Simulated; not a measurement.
Reactions of C4H7Al, SMILES `C#[C][AlH][CH2]C`.

Program: an electronic-structure code. Geometries: PBE0-D4/def2-TZVP. ΔE: electronic, gas phase. CCSD(T)/CBS adds triple-zeta CCSD(T) − MP2 to the extrapolated MP2 energy (def2 sets, frozen cores). This one scheme is used for every species. DFT in def2-TZVPP. B3LYP here is the variant with VWN-RPA as its local correlation; programs differ in this. def2 core potentials past Kr. For I, In, Se outer-core shells are correlated without core-valence functions, which leaves a few kJ/mol of doubt a bond. Scalar relativity is left out up to krypton. One conformer a species, not always the lowest.

```
                                                                       reaction  CCSD(T)/CBS(def2) (eV)
            `C#[C][AlH][CH2]C` + `NC[S][AlH2]` → `C[CH2][AlH][AlH2]` + `C#CSCN`                    2.04
                 `C#[C][AlH][CH2]C` + `O=COCS` → `C[CH2][AlH][SH]` + `C#CCOC=O`                   -0.84
                                      `C#[C][AlH][CH2]C` → `C[C]1=C[CH2][AlH]1`                       ?
      `C#[C][AlH][CH2]C` + `[Cl][InH][I]` → `C[CH2][AlH][I]` + `C#[C][InH][Cl]`                       ?
                            `C#[C][AlH][CH2]C` + NH₃ → `C#[C][AlH][NH2]` + `CC`                       ?
                                       `C#[C][AlH][CH2]C` → `C[C]1([AlH2])C=C1`                    1.83
                             `C#[C][AlH][CH2]C` + HI → `C[CH2][AlH][I]` + `C#C`                   -1.06
`C#[C][AlH][CH2]C` + `C=[N][AlH][NH2]` → `C=[N][AlH][CH2]C` + `C#[C][AlH][NH2]`                   -0.12
                           `C#[C][AlH][CH2]C` + H₂O → `C[CH2][AlH][OH]` + `C#C`                   -0.76
                         `C#[C][AlH][CH2]C` + H₂Se → `C[CH2][AlH][SeH]` + `C#C`                   -0.71
```

(1) Fill in the missing values. (Best estimate.)

Largest T1 diagnostic: 0.015, for `C#CCOC=O`.

Results:

(1) Computed: `C#[C][AlH][CH2]C` → `C[C]1=C[CH2][AlH]1`: -0.22 eV; `C#[C][AlH][CH2]C` + `[Cl][InH][I]` → `C[CH2][AlH][I]` + `C#[C][InH][Cl]`: +0.21 eV; `C#[C][AlH][CH2]C` + NH₃ → `C#[C][AlH][NH2]` + `CC`: -1.17 eV.

Wall-clock times of runs on species here (2 to 13 atoms): PBE0-D4/def2-TZVPP single point (23 runs), 0.2 to 8.5 s each on 2 to 4 threads; PBE0-D4/def2-TZVP relaxation (23 runs), 0.8 to 76 s each on 2 to 4 threads, plus one NVIDIA H100 GPU for one of the runs; CCSD(T)/def2-TZVPP single point (23 runs), 0.3 s to 11 min each on 2 to 4 threads, plus one NVIDIA H100 GPU for 2 of the runs; PBE0-D4/def2-TZVP vibrational analysis (18 runs), 0.8 s to 6.4 min each on 2 to 4 threads. They ran on various AMD EPYC, Arm Neoverse and Intel Xeon processors (where recorded). Some hosts and some GPUs were shared, and the program was a development build.
